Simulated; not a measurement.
Ionisation ladder of iodine, from I XLV to I LIII. Each ion is in the ground configuration listed by NIST, and IE = E(next ion) - E(this ion), with E = 0 for the bare nucleus. All-electron calculation, Dirac Kohn-Sham, relativistic LDA (MacDonald-Vosko exchange, VWN5 correlation), spin-unpolarised, spherical densities, finite nucleus; open shells fill j = l - 1/2 first; Fermi nuclear charge, rms radius 4.75 fm. Program: a radial shooting solver on a logarithmic mesh with Libxc functionals.

| species | configuration | E (hartree) | IE, Delta-SCF (eV) | -e(HOMO) (eV) | HOMO | <r> HOMO (bohr) | IE, NIST (eV) | kind | error (eV) |
|---|---|---|---|---|---|---|---|---|---|
| I XLV | [He] 2s2 2p5 | -5062.58842 | 7566.6 | 7451.0 | 2p3/2 | 0.101 | 7563 | theory | +3.6 |
| I XLVI | [He] 2s2 2p4 | -4784.52109 | 7799.1 | 7682.6 | 2p3/2 | 0.100 | 7811 | theory | -11.9 |
| I XLVII | [He] 2s2 2p3 | -4497.90807 | 8033.4 | 7916.0 | 2p3/2 | 0.0993 | 8044 | theory | -10.6 |
| I XLVIII | [He] 2s2 2p2 | -4202.68730 | 8608.8 | 8484.4 | 2p1/2 | 0.0934 | 8601 | theory | +7.8 |
| I XLIX | [He] 2s2 2p1 | -3886.32083 | 8857.6 | 8733.3 | 2p1/2 | 0.0926 | 8867 | theory | -9.4 |
| I L | [He] 2s2 | -3560.81020 | 9203.4 | 9102.4 | 2s1/2 | 0.110 | 9196 | theory | +7.4 |
| I LI | [He] 2s1 | -3222.58980 | 9395.2 | 9303.1 | 2s1/2 | 0.110 | 9421.1 | theory | -25.9 |
| I LII | [He] | -2877.32126 | 38723 | 38273 | 1s1/2 | 0.0271 | 38717.0 | theory | +5.8 |
| I LIII | 1s1 | -1454.28504 | 39573 | 39168 | 1s1/2 | 0.0269 | 39721.5 | theory | -148.4 |

Reference values: NIST Atomic Spectra Database (exp. = measured, semi-emp. = semi-empirical, theory = theoretical value adopted there). The ionisation energy per charge of the ion left behind rises most, in proportion, at I LII ([He]), from 184.22 to 744.67 eV. Spin polarisation and multiplet splitting are left out, so open shells lie too high by an amount that depends on their filling.

Beside tabulated values, note that spin-unpolarised runs miss the spin-polarisation part of the exchange energy of open shells.

Timing: 9 timed runs behind this needed 0.01 to 0.05 s of wall time each (median 0.03 s), on one thread (processor not recorded).
